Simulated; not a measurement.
Computed with an electronic-structure code on PBE0-D4/def2-TZVP structures; ΔE is electronic, products minus reactants. CCSD(T)/CBS adds triple-zeta CCSD(T) − MP2 to the extrapolated MP2 energy (def2 sets, frozen cores). DFT in def2-TZVPP. def2 core potentials past Kr. For In outer-core shells are correlated without core-valence functions, which leaves a few kJ/mol of doubt a bond. One conformer a species, not always the lowest.

Consider the redistribution: `C=C[Si](C)(F)Cl` + `N#[C][In]([F])[F]` → `C[Si](F)(Cl)C#N` + `C=[CH][In]([F])[F]`.

`C=C[Si](C)(F)Cl`:

Cartesian coordinates in Å:
```
C 0.419 1.610 1.009
C 0.847 1.133 -0.156
Si 0.226 -0.448 -0.874
C -1.052 -1.305 0.146
F -0.379 -0.150 -2.321
Cl 1.822 -1.702 -1.184
H -0.328 1.092 1.605
H 0.795 2.540 1.427
H 1.601 1.694 -0.705
H -1.930 -0.669 0.281
H -1.367 -2.223 -0.355
H -0.656 -1.573 1.128
```

`N#[C][In]([F])[F]`:

Cartesian coordinates in Å:
```
N 0.861 0.275 -2.426
C 0.478 0.153 -1.346
In -0.211 -0.068 0.595
F 0.929 -0.013 2.137
F -2.057 -0.348 1.039
```

`C[Si](F)(Cl)C#N`:

```xyz
9

C     0.654   -0.784   -0.759
Si   -0.101    0.073    0.675
F    -0.929   -0.932    1.575
Cl    1.272    1.001    1.840
C    -1.298    1.362    0.116
N    -2.026    2.160   -0.282
H    -0.121   -1.267   -1.359
H     1.189   -0.069   -1.388
H     1.360   -1.544   -0.417
```

`C=[CH][In]([F])[F]`:

Z-matrix (Å, degrees):
```
C
C 1 1.328
H 1 1.088 2 121.0
H 1 1.086 2 123.0 3 -179.9
In 2 2.099 1 121.0 3 179.9
H 2 1.085 1 120.4 3 -0.1
F 5 1.944 2 122.4 1 0.1
F 5 1.938 2 129.8 1 -179.9
```

| level | ΔE (kJ/mol) |
| --- | --- |
| r2SCAN-D4 | -11.2 |
| ωB97X-V | -4.3 |
| PBE0 | -10.4 |
| MP2/def2-TZVPP | -10.0 |
| CCSD/def2-TZVPP | -4.9 |
| HF/def2-QZVPP | 2.0 |
| MP2/def2-QZVPP | -11.6 |
| MP2/CBS(def2) | -13.1 |

Task: What does CCSD(T)/CBS give? (Best estimate.)

Result: the program gave: -8.5 kJ/mol. The listed levels differ from it by -2.7, 4.2, -1.9, -1.5, 3.6, 10.5, -3.1, -4.6 kJ/mol.

Largest T1 diagnostic among the species: 0.017.

The D4 term adds +3.3 kJ/mol with B3LYP and +1.9 kJ/mol with PBE0; it sums over pairs of atoms, weighted by their polarisabilities, and B3LYP, whose exchange is more repulsive, gets the larger term. From PBE to PBE0 (25 % exact exchange), in def2-TZVPP and without D4, ΔE moves by +4.7 kJ/mol. In def2-TZVPP, CCSD(T) changes the Hartree–Fock value by −7.0 kJ/mol (the triples alone add −0.5 kJ/mol) and MP2 changes it by −11.6 kJ/mol.

B3LYP here is the variant with VWN-RPA as its local correlation; programs differ in this.

CCSD(T)/CBS has its own doubt, a few kJ/mol and more with outer-core shells, so smaller differences from it don't rank the levels.

Wall times of runs on species here (5 to 12 atoms): PBE0-D4/def2-TZVPP single point (4 runs), 1.6 to 5.5 s each on 2 to 4 threads, plus one NVIDIA H100 GPU for one of the runs; wB97X-V/def2-TZVPP single point (4 runs), 4 to 11 s each on 2 to 4 threads, plus one NVIDIA H100 GPU for one of the runs; PBE0-D4/def2-TZVP relaxation (4 runs), 19 to 29 s each on 2 to 4 threads, plus one NVIDIA H100 GPU for 2 of the runs; PBE0-D4/def2-TZVP vibrational analysis (3 runs), 62 s to 1.8 min each on 2 to 4 threads, plus one NVIDIA H100 GPU for one of the runs. The processor was AMD EPYC 7R13 (where recorded). Some hosts and some GPUs were shared, so the times are rough. The program was a development build.
